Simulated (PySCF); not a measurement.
Trends in electronic spectra. Level of theory: TDDFT CAM-B3LYP/def2-SVPD, vertical, gas phase, core orbitals frozen in the response in PySCF. Geometries: GFN2-xTB; one conformer of each isolated species. Triplets are in the Tamm–Dancoff approximation.

Question: Rank by computed lowest triplet energy, highest first.
A. `C1CS[SiH2]O1`
B. `C=CS[SiH2]S`
C. `CC(=O)[SiH2]S`
D. `O=COC/C=C\[SiH2]Cl`

Answer: A (5.07 eV), D (4.21 eV), B (3.93 eV), C (2.88 eV).

```tsv
SMILES	T1 (eV)	α (au)	f (S1)	first f ≥ 0.01 (nm)	HOMO (eV)	S1 (eV)	S1 mainly
C1CS[SiH2]O1	5.07	69.2	0.001	203	-8.22	5.49	H→L (81%)
O=COC/C=C\[SiH2]Cl	4.21	91.9	0.001	183	-9.46	5.92	H-3→L+1 (30%)
C=CS[SiH2]S	3.93	95.2	0.001	217	-8.02	5.14	H→L (84%)
CC(=O)[SiH2]S	2.88	75.0	0.003	228	-8.39	3.50	H→L (79%)
```

H and L stand for HOMO and LUMO.

- `C1CS[SiH2]O1`: Löwdin shares by element: HOMO sulfur 71%, carbon 10% or more, silicon 8%; LUMO sulfur 31%, silicon 27%, hydrogen 9% or more, carbon 8% or more (atoms not listed hold the other 25%).
- `O=COC/C=C\[SiH2]Cl`: Löwdin shares by element: HOMO carbon 59% or more, oxygen 14% or more, chlorine 5% (atoms not listed hold the other 22%); LUMO carbon 54% or more, silicon 11%, chlorine 7% (atoms not listed hold the other 27%).
- `C=CS[SiH2]S`: Löwdin shares by element: HOMO sulfur 48% or more, carbon 38%, silicon 6%; LUMO sulfur 46%, silicon 25%, hydrogen 10% or more (atoms not listed hold the other 20%).
- `CC(=O)[SiH2]S`: Löwdin shares by element: HOMO oxygen 35%, sulfur 24%, carbon 15% or more, silicon 12%; LUMO carbon 33% or more, oxygen 26%, silicon 15%, sulfur 9% (atoms not listed hold the other 17%).

Without π bonds the low states are Rydberg-like; a valence basis with one diffuse set may place them up to an eV too high.

Cost: 4 timed runs behind this (TDDFT CAM-B3LYP/def2-SVPD; inputs of 11 to 15 atoms) took 22 to 96 s of wall time each, on one thread of various Arm Neoverse and Intel Xeon processors. The hosts were shared, so the times are rough.
